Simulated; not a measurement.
Computed with an electronic-structure code on PBE0-D4/def2-TZVP structures; ΔE is electronic, products minus reactants. CCSD(T)/CBS is the MP2 limit (def2-TZVPP, def2-QZVPP) plus CCSD(T) − MP2 in def2-TZVPP, frozen cores. Functionals use def2-TZVPP. One conformer a species, not always the lowest.

`CCOB(F)Cl` + `BP[SiH](C)F` → `BPB(F)Cl` + `CCO[SiH](C)F`  (redistribution)

```csv
level,ΔE (kcal/mol)
B2PLYP,6.3
CCSD(T)/def2-TZVPP,6.9
```

Question: What does CCSD(T)/CBS give? (An estimate is asked.)

Answer: the program gave: +6.8 kcal/mol. The listed levels differ from it by -0.5, 0.1 kcal/mol.

Largest T1 diagnostic among the species: 0.015.

CCSD(T)/CBS has its own doubt, a few kJ/mol and more with outer-core shells, so smaller differences from it don't rank the levels.

Wall times of runs on species here: PBE0-D4/def2-TZVP vibrational analysis (3 runs), 2.2 to 2.9 min each. They ran on 2 to 4 threads of various AMD EPYC, Arm Neoverse and Intel Xeon processors. Shared hosts; development build.
